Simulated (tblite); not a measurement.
C6H11NO2Si.
Geometry (GFN2-xTB, Å), atoms numbered from 1 in this order:
```xyz
21
C6H11NO2Si angstrom
C      2.9843    1.4743   -0.1150
N      1.8123    1.5132   -0.9252
C      0.9885    0.5575   -0.9300
C      1.0215   -0.7008   -0.2007
C      1.9182   -1.0455    0.6841
O      2.6322   -1.4608    1.5111
C     -0.1018   -1.6845   -0.4662
Si    -1.6901   -1.2211    0.4747
O     -2.0616    0.2320   -0.1298
C     -3.1116    1.0853    0.2158
H      2.7473    1.7835    0.9072
H      3.4265    0.4690   -0.0722
H      3.7126    2.1722   -0.5274
H      0.1229    0.6711   -1.5699
H     -0.2712   -1.7298   -1.5415
H      0.2000   -2.6810   -0.1480
H     -2.7430   -2.2069    0.2069
H     -1.4339   -1.1613    1.9168
H     -4.0743    0.6253   -0.0176
H     -3.0876    1.3201    1.2818
H     -3.0000    2.0051   -0.3588
```

Level: GFN2-xTB in tblite, geometry and Hessian alike; calculated harmonic values, unscaled, isolated species. This tight-binding method is rough: wavenumbers can miss measured ones by several per cent, in bad cases by 10 to 20. Modes of hydrogen on silicon can be 10 to 20 % off. One conformer, not necessarily the lowest. The optimisation stopped once no atom felt more than 0.01 eV/Å.

Lowest wavenumbers of the output (negative numbers stand for imaginary wavenumbers):
```
mode    cm-1
  1     -39.6
  2      17.0
  3      43.7
  4      61.9
  5      81.3
  6     104.8
  7     118.5
  8     152.5
  9     182.1
 10     217.1
```

Q: Is this structure a minimum?

A: Not by this Hessian. 1 mode is imaginary beyond 20i (40i cm⁻¹), so at this level the point lies at or near a first-order saddle. The curvature is small, so loose convergence or finite differences may be the whole cause.

Q: Which atoms move in the imaginary mode?

A: 40i: H11 (methyl hydrogen) 36 %, H13 (methyl hydrogen) 24 %, H12 (methyl hydrogen) 15 %. These are shares of the mass-weighted motion.

Q: What is the remedy?

A: Step along that mode in both directions, optimise again with tighter thresholds and repeat the frequencies. The zero-point energy of this point (98.5 kcal/mol) counts the 56 real modes alone, and thermal corrections from it aren't those of a minimum.

Time: 1.8 s. Hardware: one thread of an Arm Neoverse N1, on a shared host. The figure is for the frequency step alone.
